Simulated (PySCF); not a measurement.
C2H4BFO2, SMILES O[C@H]1B(F)OC1. Atoms are numbered in the order given.

```xyz
10

O      1.6502    -1.1590    -0.0457
C      0.3741    -0.7552     0.3435
C     -0.8265    -0.9731    -0.6104
O     -1.3009     0.3970    -0.4890
B     -0.2121     0.7248     0.2515
F      0.1031     1.9377     0.6539
H      2.0184    -0.5112    -0.6530
H      0.1633    -1.2143     1.3243
H     -0.5222    -1.1911    -1.6459
H     -1.6065    -1.6802    -0.2889
```

Geometry optimised at PBE0-D3(BJ)/def2-SVP. The structure was generated by enumeration; whether it is a known compound was not checked. The values are those of a single conformer.

Method: PBE/def2-TZVP run with PySCF.

ESP charges are fitted to the potential on shells at 1.4 to 2.0 van der Waals radii. Atomic charges (e):

| atom | IAO | Mulliken | meta-Löwdin | Löwdin | ESP fit |
|---|---|---|---|---|---|
| O1 | -0.52 | -0.39 | -0.50 | 0.03 | -0.57 |
| C2 | -0.11 | -0.12 | -0.05 | -0.30 | -0.03 |
| C3 | -0.07 | 0.00 | -0.02 | -0.20 | 0.12 |
| O4 | -0.40 | -0.23 | -0.36 | 0.39 | -0.36 |
| B5 | 0.56 | 0.35 | 0.47 | -0.88 | 0.42 |
| F6 | -0.27 | -0.21 | -0.25 | 0.37 | -0.21 |
| H7 | 0.36 | 0.30 | 0.34 | 0.18 | 0.41 |
| H8 | 0.16 | 0.11 | 0.13 | 0.17 | 0.12 |
| H9 | 0.15 | 0.10 | 0.12 | 0.13 | 0.06 |
| H10 | 0.15 | 0.10 | 0.12 | 0.12 | 0.04 |

Computed Mayer and Wiberg (Löwdin basis) orders of the bonds:
```tsv
bond	Mayer	Wiberg
O1–C2	1.10	1.62
C2–C3	0.94	1.12
C3–O4	0.96	1.26
C2–B5	1.00	1.11
O4–B5	1.36	1.86
B5–F6	1.23	2.13
O1–H7	0.90	1.02
C2–H8	0.93	0.79
C3–H9	0.94	0.88
C3–H10	0.93	0.89
```
